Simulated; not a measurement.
Xe+, configuration [Kr] 4d10 5s2 5p5. Calculated with a radial shooting solver on a logarithmic mesh with Libxc functionals: Dirac Kohn-Sham, PBE, spin-unpolarised, spherical densities, finite nucleus; open shells are shared between the two j in proportion to 2j + 1; Fermi nuclear charge, rms radius 4.7859 fm.

Normalised radial functions P(r) = r R(r) (large component), r in bohr:

r,4d3/2,4d5/2,5p3/2
0.002196,0.0000,0.0000,0.0014
0.003355,0.0001,0.0001,0.0031
0.005127,0.0004,0.0003,0.0067
0.007897,0.0013,0.0010,0.0146
0.01207,0.0039,0.0032,0.0299
0.01844,0.0117,0.0102,0.0575
0.0284,0.0342,0.0311,0.1010
0.0434,0.0913,0.0854,0.1487
0.06632,0.2166,0.2066,0.1603
0.1022,0.4317,0.4191,0.0644
0.1561,0.6316,0.6234,-0.1380
0.2385,0.5251,0.5325,-0.2375
0.3674,-0.1520,-0.1272,0.0300
0.5615,-0.9775,-0.9557,0.3644
0.8579,-1.1326,-1.1330,0.1211
1.322,-0.6093,-0.6221,-0.5261
2.019,-0.1604,-0.1680,-0.7609
3.086,-0.0168,-0.0183,-0.4560
4.753,-0.0004,-0.0005,-0.1204
7.263,0.0000,0.0000,-0.0113

4d3/2: eigenvalue -70.528 eV, 1 radial node at r = 0.341 bohr, <r> = 0.870 bohr, 90 % of the charge inside 1.32 bohr. 4d5/2: eigenvalue -68.541 eV, 1 radial node at r = 0.345 bohr, <r> = 0.881 bohr, 90 % of the charge inside 1.34 bohr. 5p3/2: eigenvalue -16.576 eV, 3 radial nodes at r = 0.119, 0.356, 0.934 bohr, <r> = 2.22 bohr, 90 % of the charge inside 3.28 bohr.

Cost: the run behind this needed 0.15 s on one thread (processor not recorded).
